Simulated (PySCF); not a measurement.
Species: C₆H₁₁F₃Si.
SMILES with atom numbers: `[CH3:1][C:2]([CH3:3])([CH3:4])[SiH2:5][C:6]([F:7])=[C:8]([F:9])[F:10]` (hydrogens: H11, H12, H13 on C1; H14, H15, H16 on C3; H17, H18, H19 on C4; H20, H21 on Si5)

A linear-response calculation (PySCF, def2-SVPD basis, gas phase, vertical, core orbitals frozen in the response) gave these numbers; the functional is withheld.

Orbital energies (eV): HOMO-3 -11.01, HOMO-2 -11.00, HOMO-1 -9.72, HOMO -8.76, LUMO 0.82, LUMO+1 1.01, LUMO+2 1.48.

```csv
state,E (eV),f,"main configurations (H = HOMO, L = LUMO)"
S1,6.46,0.0056,"H→L+1 (40%), H→L+3 (25%), H→L+2 (11%)"
S2,6.85,0.375,"H→L (85%), H→L+1 (10%)"
S3,7.03,0.0025,"H→L+3 (46%), H→L+1 (29%)"
S4,7.60,0.051,"H-1→L (72%), H→L+2 (15%)"
S5,7.74,0.044,"H→L+2 (39%), H-1→L (12%), H→L+5 (10%)"
S6,7.90,0.052,"H-1→L+1 (37%), H→L+5 (25%)"
```

Triplets, Tamm–Dancoff:

```
state  E (eV)  λ (nm)  main configurations (H = HOMO, L = LUMO)
   T1    4.19   296.0        H→L (58%), H→L+1 (12%), H-1→L (8%)
   T2    6.06   204.7     H→L+3 (30%), H→L+1 (28%), H→L+2 (10%)
   T3    6.76   183.4                  H→L+1 (37%), H→L+3 (36%)
   T4    6.96   178.2                    H-1→L (58%), H→L (19%)
```

Vertical ionisation energy by ΔSCF with the same functional: 9.50 eV. Mean static polarisability: 102.3 au.

Question: Name the functional.
A. HF
B. B3LYP
C. PBE
D. CAM-B3LYP

Answer: D. CAM-B3LYP is range-separated, 19% exact exchange at short range and 65% at long range (ω = 0.33 bohr⁻¹). In this run −ε(HOMO) = 8.76 eV differs from the ΔSCF value by -0.74 eV, and S1 differs from the orbital gap of 9.58 eV by -3.12 eV. The ratio −ε(HOMO)/IP is 0.92. Small neutral molecules mostly give 0.85 to 0.93 with CAM-B3LYP, 0.5 to 0.7 with PBE, 0.67 to 0.83 with B3LYP; Hartree–Fock can't fall below 1, since the ion's relaxation only lowers the ΔSCF value. The other options: PBE, a GGA without exact exchange; HF, time-dependent Hartree–Fock, 100% exact exchange; B3LYP, a global hybrid with 20% exact exchange.

Theory: TDDFT CAM-B3LYP/def2-SVPD, vertical, gas phase, core orbitals frozen in the response in PySCF 2.14.0, density-fitted response routines. One conformer (not necessarily the lowest) at the PBE0-D3(BJ)/def2-SVP geometry, without solvent, vibrations or thermal averaging.

Conformer computed: `[CH3:1][C:2]([CH3:3])([CH3:4])[SiH2:5][C:6]([F:7])=[C:8]([F:9])[F:10]`: C1–C2–Si5–C6 -62°, C2–Si5–C6–F7 -69°.

The TDDFT CAM-B3LYP/def2-SVPD run behind this (21 atoms in its input) needed 7.1 min of wall time on one thread of Arm Neoverse V2, with a peak memory of 1.7 GiB. The host was shared, so the time is rough.
